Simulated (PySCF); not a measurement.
**¹⁹F chemical shifts**

PySCF 2.14 calculation with PBE0/pcSseg-1 with gauge-including orbitals and GFN2-xTB geometry; no relativistic terms, a single conformation, no solvent model, averaged over atoms made equivalent by symmetry, fast rotation or ring inversion.

Shieldings were converted by a linear fit to measured shifts: ¹⁹F (scatter 6.0 ppm rms, 7.0 ppm with the 5 outliers that the fit left out vs CFCl3, solution or neat liquid, with a term for F on sp3 carbon). Occasional misses reach two or three times the rms, and more in compound classes unlike the fitted ones.

Question: Give the ¹⁹F shifts of `CPC(F)=C(F)F`, `CC[C@@H]1[C@@H](F)CS1(=O)=O`, `C#C[C@@H]1CC(F)=C(F)[S@]1=O`.

Answer: 
```
                                                           compound                environment  δ (ppm)
                        [CH3:1][PH:2][C:3]([F:4])=[C:5]([F:6])[F:7]       F6: vinylic fluorine    -92.3
                        [CH3:1][PH:2][C:3]([F:4])=[C:5]([F:6])[F:7]       F7: vinylic fluorine   -113.6
                        [CH3:1][PH:2][C:3]([F:4])=[C:5]([F:6])[F:7]       F4: vinylic fluorine   -193.6
                                        CC[C@@H]1[C@@H](F)CS1(=O)=O  fluorine on an sp3 carbon   -177.3
[CH:1]#[C:2][C@@H:3]1[CH2:4][C:5]([F:6])=[C:7]([F:8])[S@:9]1=[O:10]       F6: vinylic fluorine   -127.8
[CH:1]#[C:2][C@@H:3]1[CH2:4][C:5]([F:6])=[C:7]([F:8])[S@:9]1=[O:10]       F8: vinylic fluorine   -151.1
```

Question: Order these by ¹⁹F shift, lowest first.
A. CS[C@@H]1C[C@](F)(CO)O1
B. C/C=P\C(F)(F)F
C. F[C@@H]1CC=C1[SiH2]S[SiH3]
D. C[C@H](F)CS(=O)(=O)Cl
E. C#CCF
F. CC(C)(C)NCC(F)(F)F

Answer: E (-219.6 ppm, fluorine on an sp3 carbon), D (-180.6 ppm, fluorine on an sp3 carbon), C (-169.4 ppm, fluorine on an sp3 carbon), A (-104.4 ppm, fluorine on an sp3 carbon), F (-74.5 ppm, fluorine of a CF3 group), B (-49.9 ppm, fluorine of a CF3 group).

Run times: 9 timed runs behind this (PBE0/pcSseg-1 NMR shielding; inputs of 7 to 22 atoms) needed 3.9 to 96 s of wall time each (median 42 s), on one thread of various Arm Neoverse and Intel Xeon processors (where recorded). Some hosts were shared, so the times are rough.
